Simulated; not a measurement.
Species: No29+. Configuration: [Xe] 4f14 5d5 (the NIST ground configuration). Calculated with a radial shooting solver on a logarithmic mesh with Libxc functionals: non-relativistic Kohn-Sham, LDA (Slater exchange, Perdew-Wang correlation), spin-unpolarised, spherical densities, point nucleus; relativity is left out, which matters for an element this heavy.

Normalised radial functions P(r) = r R(r), r in bohr:

r,5s,5d
0.0007295,0.0687,0.0000
0.0009499,0.0875,0.0000
0.001237,0.1105,0.0000
0.001611,0.1382,0.0001
0.002097,0.1708,0.0002
0.002731,0.2074,0.0004
0.003556,0.2459,0.0009
0.00463,0.2822,0.0018
0.006029,0.3088,0.0039
0.007851,0.3146,0.0080
0.01022,0.2844,0.0163
0.01331,0.2018,0.0325
0.0172,0.0610,0.0615
0.02239,-0.1400,0.1139
0.02916,-0.3559,0.2001
0.03796,-0.4977,0.3274
0.04943,-0.4459,0.4861
0.06437,-0.1253,0.6292
0.08382,0.3693,0.6570
0.1091,0.7034,0.4442
0.1421,0.4796,-0.0550
0.1851,-0.3043,-0.6559
0.241,-0.9642,-0.9256
0.3138,-0.6621,-0.4872
0.4053,0.4962,0.4863
0.5278,1.5036,1.3614
0.6872,1.4573,1.4551
0.8948,0.7367,0.8787
1.165,0.1923,0.2956
1.517,0.0230,0.0495
1.976,0.0010,0.0034

5s: eigenvalue -1061.1 eV, 4 radial nodes at r = 0.0188, 0.0691, 0.169, 0.367 bohr, <r> = 0.600 bohr, 90 % of the charge inside 0.834 bohr. 5d: eigenvalue -870.06 eV, 2 radial nodes at r = 0.139, 0.360 bohr, <r> = 0.632 bohr, 90 % of the charge inside 0.893 bohr.

Time and hardware: the run behind this took 0.1 s (wall time) on one thread (processor not recorded).
